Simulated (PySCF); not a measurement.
## Spinor energies of Fr⁷⁸⁺ (francium, charge +78)

Start: [He] 2s2 2p5; 2p1/2 filled at m_j = -1/2, +1/2; 2p3/2 filled at m_j = -1/2, +1/2, +3/2. Calculated with PySCF 2.14 in an uncontracted even-tempered set (16 s from 71 bohr⁻², ratio 2.4; 13 p from 92 bohr⁻², ratio 2.4; 5 d from 310 bohr⁻², ratio 2.6; 4 f from 470 bohr⁻², ratio 2.6): generalised Hartree-Fock with the X2C-1e Hamiltonian and a Gaussian nucleus; one run each with spin-orbit coupling (SO) switched off, then screened by Boettger's factors.

```
spinor shell  electrons  ε, spin-free (eV)  ε, screened SO (eV)  weight of nominal j (screened SO)  rms radius, screened SO (bohr)
       1s1/2          2          -110033.9            -109968.0                              1.000                          0.0166
       2s1/2          2           -26377.7             -26359.1                              1.000                          0.0659
       2p1/2          2           -23594.2             -25801.3                              1.000                          0.0552
       2p3/2          3           -23594.2             -22771.8                              1.000                          0.0636
```

```
   quantity     spin-free   screened SO
E (hartree)  -15050.61663  -15124.82283
        M_J           3/2           3/2
       ⟨J²⟩         3.750         3.750
       ⟨L²⟩         2.000         2.054
       ⟨S²⟩         0.750         0.804
```

Each row is a mean over spinors that exchange with the open shell spreads, by up to 79.970 eV (2s1/2).

Breit and QED terms are absent; they matter most for the inner s and p1/2 levels.

Densities and radii are taken from the X2C orbitals without a picture-change correction, which distorts them close to the nucleus.

Without spin-orbit coupling the j labels of p, d and f shells carry no meaning; the spin-free column gives the mean over the occupied spinors of each nl shell.
